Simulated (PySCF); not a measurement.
Optical rotation: `C1C[C@@H]([SiH3])[Si@H]1[SiH2]Cl`, C₃H₁₁ClSi₃

Cartesian coordinates in Å; atom numbers follow the order of the lines, from 1:
```xyz
18

Si   -0.8559    1.8558   -0.8064
C    -0.5891   -0.0056   -1.0631
C    -1.6227   -0.8979   -0.3371
C    -0.7419   -1.4951    0.7698
Si    0.8421   -0.8759   -0.1086
Si    2.3664    0.3131    1.1504
Cl    4.0158    0.6571    0.0255
H    -1.0195    2.1357    0.6244
H     0.3052    2.5835   -1.3252
H    -2.0659    2.2882   -1.5142
H    -0.5785   -0.1977   -2.1378
H    -1.9923   -1.6791   -1.0008
H    -2.4857   -0.3521    0.0458
H    -0.8777   -2.5641    0.9104
H    -0.9251   -1.0158    1.7297
H     1.4378   -1.9526   -0.9296
H     2.8458   -0.4181    2.3270
H     1.9323    1.6269    1.6279
```

Computed, not measured: TDDFT PBE0/def2-SVPD circular dichroism and optical rotation, one conformer, gas phase (PySCF). Geometry: GFN2-xTB.

The molecule is flexible and this is one conformer; a measurement averages over conformers.

Stereocentres: C2 S, Si5 S.

Q: What is the specific rotation at 633, 589.3, 546, 436, 405, 365, 355 nm?

A: [α] in deg dm⁻¹ (g/mL)⁻¹:
```
λ (nm)  origin-invariant length gauge  modified velocity gauge  length gauge (centre of mass)  isotropic polarisability (au)
   633                         -114.8                   -126.1                         -113.7                          132.9
 589.3                         -134.8                   -148.2                         -133.6                          133.5
   546                         -160.6                   -176.6                         -159.1                          134.3
   436                         -276.5                   -304.7                         -273.8                          137.7
   405                         -334.5                   -369.0                         -331.1                          139.2
   365                         -444.0                   -491.2                         -439.4                          142.0
   355                         -480.6                   -532.4                         -475.6                          142.9
```

Q: And for the mirror image at 589.3 nm?

A: +134.8 deg dm⁻¹ (g/mL)⁻¹ (origin-invariant length gauge): the same size and the opposite sign.

Q: What is the molar rotation [Φ] = [α]·M/100 of the geometry above at 589.3 nm?

A: With M = 166.83 g/mol, -224.9 deg cm² dmol⁻¹ (origin-invariant length gauge).

The first excitation lies at 5.65 eV (219 nm) with R = -8.9 × 10⁻⁴⁰ esu² cm² (velocity form).

The PySCF run behind this (18 atoms in its input) took 2.1 min on one thread of Arm Neoverse V2, with a peak memory of 1.1 GiB. The host was shared with other jobs, which can slow a run.
